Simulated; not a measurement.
Results of a calculation; reference values are marked as such.
Coulomb parameter of the 5f shell of the nobelium ion No+ in the model configuration [Rn] 5f12.5 6d1.5 7s1, as a second difference U = [E(n + 0.5) + E(n - 0.5) - 2 E(n)] / (0.5)^2 with all orbitals relaxed. "Bare": the charge of the atom changes with n. "Screened": the 6d shell takes up the change at fixed total charge, which measures U(5f,5f) + U(6d,6d) - 2 U(5f,6d). Code: a radial shooting solver on a logarithmic mesh with Libxc functionals. Model: Dirac Kohn-Sham, PBE, spin-unpolarised, spherical densities, finite nucleus; open shells are shared between the two j in proportion to 2j + 1; Fermi nuclear charge, rms radius 5.9 fm (estimated from 0.836 A^(1/3) + 0.57 fm).

case,configuration,E - E(n) (eV)
start,[Rn] 5f12.5 6d1.5 7s1,0.000
bare +0.5,[Rn] 5f13 6d1.5 7s1,-8.375
bare -0.5,[Rn] 5f12 6d1.5 7s1,11.785
screened +0.5,[Rn] 5f13 6d1 7s1,-5.502
screened -0.5,[Rn] 5f12 6d2 7s1,6.417

U(bare) = 13.639 eV, U(screened by 6d) = 3.658 eV, against the Slater integral F0(5f,5f) = 24.330 eV with frozen orbitals.

Time and hardware: 5 timed runs behind this took 0.23 to 0.25 s of wall time each (median 0.24 s), on one thread (processor not recorded).
